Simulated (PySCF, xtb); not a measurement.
Sn(H)(F)2(OMe) (CH₄F₂OSn), SMILES C[O][SnH]([F])[F].

GFN2-xTB in xtb at its own geometry gives an orbital gap of 3.67 eV and a dipole moment of 4.72 D.

Geometry: B3LYP-D3(BJ)/def2-SVP. The structure was generated by enumeration; whether it is a known compound was not checked. The def2 effective core potentials stand for the cores of Sn; spin–orbit coupling is left out. One conformer was computed; it need not be the lowest.

Q: What does PBE/def2-TZVP in PySCF give? (Estimate from the structure and the level; the computed values follow.)

A: gap 4.01 eV (levels -6.90 and -2.88 eV), dipole 2.05 D.
